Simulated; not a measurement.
Isolated molecules relaxed with PBE0-D4/def2-TZVP; ΔE leaves out vibrations. CCSD(T)/CBS is the MP2 limit (def2-TZVPP, def2-QZVPP) plus CCSD(T) − MP2 in def2-TZVPP, frozen cores. DFT in def2-TZVPP. B3LYP here is the variant with VWN-RPA as its local correlation; programs differ in this. Each species was taken in one conformer, which may not be the lowest.

Consider the isomerisation: `N=CC(F)([SiH3])S` → `CN1C[Si]1(F)S`.

```
             level  ΔE (kcal/mol)  difference from CCSD(T)/CBS
            PBE-D4          -64.8                          3.1
         r2SCAN-D4          -68.5                         -0.6
           PBE0-D4          -68.9                         -1.0
          B3LYP-D4          -65.3                          2.6
           ωB97X-V          -67.0                          0.9
           ωB97M-V          -67.5                          0.4
            B2PLYP          -67.7                          0.2
               PBE          -65.3                          2.6
            r2SCAN          -68.6                         -0.7
              PBE0          -69.3                         -1.4
    MP2/def2-TZVPP          -71.6                         -3.7
SCS-MP2/def2-TZVPP          -68.5                         -0.6
   CCSD/def2-TZVPP          -67.4                          0.5
    MP2/def2-QZVPP          -72.9                         -5.0
      HF/CBS(def2)          -68.1                         -0.2
     MP2/CBS(def2)          -73.5                         -5.6
       CCSD(T)/CBS          -67.9                            0
```

Largest T1 diagnostic among the species: 0.013.

From PBE to PBE0 (25 % exact exchange), in def2-TZVPP and without D4, ΔE moves by −4.0 kcal/mol. The D4 term adds +0.9 kcal/mol with B3LYP and +0.4 kcal/mol with PBE0; it sums over pairs of atoms, weighted by their polarisabilities, and B3LYP, whose exchange is more repulsive, gets the larger term.

CCSD(T)/CBS has its own doubt, a few kJ/mol and more with outer-core shells, so smaller differences from it don't rank the levels.

Wall times of runs on species here (12 atoms): PBE-D4/def2-TZVPP single point (2 runs), 2.3 to 4.1 s each; r2SCAN-D4/def2-TZVPP single point (2 runs), 2.6 to 4.4 s each; B3LYP-D4/def2-TZVPP single point (2 runs), 2.2 to 7 s each; MP2/def2-QZVPP single point (2 runs), 4.6 to 7 s each; wB97M-V/def2-TZVPP single point (2 runs), 6 to 8 s each; PBE0-D4/def2-TZVP relaxation (2 runs), 25 to 31 s each. They ran on one NVIDIA H100 GPU, with 2 threads of AMD EPYC 7R13. The hosts and some GPUs were shared with other jobs. The program was a development build.
